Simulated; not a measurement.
Input for Ga2(mu-F)2(H)4 (F2Ga2H4), SMILES [F][GaH2].[F][GaH2] (of the two monomers; the molecule is their bridged dimer), neutral, multiplicity 1, B3LYP-D3(BJ)/def2-SVP.

Input:
```yaml
crystal:
  periodic: [false, false, false]
  atoms:
    - {symbol: Ga, position_ang: [0.00000000, -0.00000000, 1.56395288]}
    - {symbol: Ga, position_ang: [-0.00000000, 0.00000000, -1.56395288]}
    - {symbol: F, position_ang: [-0.00000000, -1.24116710, -0.00000000]}
    - {symbol: H, position_ang: [1.41000752, -0.00000001, 2.15801913]}
    - {symbol: H, position_ang: [-1.41000753, 0.00000001, 2.15801912]}
    - {symbol: F, position_ang: [0.00000000, 1.24116710, 0.00000000]}
    - {symbol: H, position_ang: [1.41000753, -0.00000001, -2.15801912]}
    - {symbol: H, position_ang: [-1.41000752, 0.00000001, -2.15801913]}
basis:
  gaussian:
    orbitals: def2-SVP
hamiltonian:
  xc: b3lyp
  dispersion: d3bj
relax: {f_tol: 0.002, max_steps: 200}
```

Log of the run:

```
WARN dft: RAYON_NUM_THREADS=1 ignored (pool sized by the plan → 1); use --threads N
Functional definition: B3LYP
integrals: 0.07 GiB planned
1176 factors; integrals over basis functions are off by at most 2.6e-4 eV
mean field: 0.65 GiB planned
mean field evaluation 1: about -110239.1770 eV, gradient 5.3e1 eV
mean field evaluation 2: about -110232.1427 eV, gradient 8.9e1 eV
mean field evaluation 4: about -110243.0662 eV, gradient 2.8e0 eV
mean field evaluation 8: about -110243.0858 eV, gradient 4.5e-2 eV
mean field evaluation 16: about -110243.0858 eV, gradient 2.6e-6 eV
mean field -110243.08583346 eV, -4051.3586789322 hartree, gradient 2.6e-6 eV, S^2 0.000000; 0 other end points of the search recorded, 0 dependent functions left out
the calculation of the forces begins
reference -110243.08611485 eV, -4051.3586892730 hartree; 42, 42 occupied and 70, 70 virtual orbitals, 1176 factors
relax step   1: F+E_penalty+E_count = -110243.32121249 eV  Δ(F+E_penalty+E_count) = +0.000e0 eV  max|allowed force component| = 1.143e0 eV/Å  Δτ_max = 0.0000 Å  (27 SCF iters, accepted)
these checks for a lower state are left out or cut short: starts, cluster_reference, orbital_swaps, neighbouring_geometries, increment
integrals: 0.07 GiB planned
1176 factors; integrals over basis functions are off by at most 2.6e-4 eV
mean field: 0.65 GiB planned
mean field -110243.14501009 eV, -4051.3608536331 hartree, gradient 6.3e-5 eV, S^2 0.000000; 0 other end points of the search recorded, 0 dependent functions left out
the calculation of the forces begins
reference -110243.14528973 eV, -4051.3608639097 hartree; 42, 42 occupied and 70, 70 virtual orbitals, 1176 factors
relax step   2: F+E_penalty+E_count = -110243.38372377 eV  Δ(F+E_penalty+E_count) = -6.251e-2 eV  max|allowed force component| = 3.829e-1 eV/Å  Δτ_max = 0.0668 Å  (24 SCF iters, accepted)
these checks for a lower state are left out or cut short: starts, cluster_reference, orbital_swaps, neighbouring_geometries, increment
integrals: 0.07 GiB planned
1176 factors; integrals over basis functions are off by at most 2.6e-4 eV
mean field: 0.65 GiB planned
mean field -110243.15583485 eV, -4051.3612514360 hartree, gradient 6.1e-5 eV, S^2 0.000000; 0 other end points of the search recorded, 0 dependent functions left out
the calculation of the forces begins
reference -110243.15611390 eV, -4051.3612616909 hartree; 42, 42 occupied and 70, 70 virtual orbitals, 1176 factors
relax step   3: F+E_penalty+E_count = -110243.39495699 eV  Δ(F+E_penalty+E_count) = -1.123e-2 eV  max|allowed force component| = 6.540e-2 eV/Å  Δτ_max = 0.0218 Å  (24 SCF iters, accepted)
these checks for a lower state are left out or cut short: starts, cluster_reference, orbital_swaps, neighbouring_geometries, increment
integrals: 0.07 GiB planned
1176 factors; integrals over basis functions are off by at most 2.6e-4 eV
mean field: 0.65 GiB planned
mean field evaluation 32: about -110243.1566 eV, gradient 1.0e-5 eV
mean field -110243.15662982 eV, -4051.3612806503 hartree, gradient 5.5e-5 eV, S^2 0.000000; 0 other end points of the search recorded, 0 dependent functions left out
the calculation of the forces begins
reference -110243.15690901 eV, -4051.3612909106 hartree; 42, 42 occupied and 70, 70 virtual orbitals, 1176 factors
relax step   4: F+E_penalty+E_count = -110243.39547889 eV  Δ(F+E_penalty+E_count) = -5.219e-4 eV  max|allowed force component| = 2.633e-2 eV/Å  Δτ_max = 0.0145 Å  (24 SCF iters, accepted)
these checks for a lower state are left out or cut short: starts, cluster_reference, orbital_swaps, neighbouring_geometries, increment
integrals: 0.07 GiB planned
1176 factors; integrals over basis functions are off by at most 2.6e-4 eV
mean field: 0.65 GiB planned
mean field -110243.15667417 eV, -4051.3612822804 hartree, gradient 6.1e-5 eV, S^2 0.000000; 0 other end points of the search recorded, 0 dependent functions left out
the calculation of the forces begins
reference -110243.15695331 eV, -4051.3612925386 hartree; 42, 42 occupied and 70, 70 virtual orbitals, 1176 factors
relax step   5: F+E_penalty+E_count = -110243.39559669 eV  Δ(F+E_penalty+E_count) = -1.178e-4 eV  max|allowed force component| = 3.100e-4 eV/Å  Δτ_max = 0.0043 Å  (19 SCF iters, accepted)
integrals: 0.07 GiB planned
1176 factors; integrals over basis functions are off by at most 2.6e-4 eV
mean field: 0.65 GiB planned
mean field -110243.15667417 eV, -4051.3612822804 hartree, gradient 6.1e-5 eV, S^2 0.000000; 1 other end points of the search recorded, 0 dependent functions left out
the calculation of the forces begins
reference -110243.15695331 eV, -4051.3612925386 hartree; 42, 42 occupied and 70, 70 virtual orbitals, 1176 factors
Total energy: -110243.39587583 eV, -4051.3700727792 hartree
Atom 0 at     0.000000    -0.000000     1.509700 Å, force     0.000000     0.000000     0.000289 eV/Å
Atom 1 at    -0.000000     0.000000    -1.509700 Å, force    -0.000000    -0.000000    -0.000289 eV/Å
Atom 2 at    -0.000000    -1.241325     0.000000 Å, force     0.000000    -0.000122    -0.000000 eV/Å
Atom 3 at     1.438622    -0.000000     2.103265 Å, force    -0.000310    -0.000000    -0.000133 eV/Å
Atom 4 at    -1.438622     0.000000     2.103265 Å, force     0.000310     0.000000    -0.000133 eV/Å
Atom 5 at     0.000000     1.241325    -0.000000 Å, force     0.000000     0.000122     0.000000 eV/Å
Atom 6 at     1.438622    -0.000000    -2.103265 Å, force    -0.000310    -0.000000     0.000133 eV/Å
Atom 7 at    -1.438622     0.000000    -2.103265 Å, force     0.000310    -0.000000     0.000133 eV/Å
Dipole moment:     0.000000    -0.000000    -0.000000 e Å
```

The calculation finished and met its thresholds.
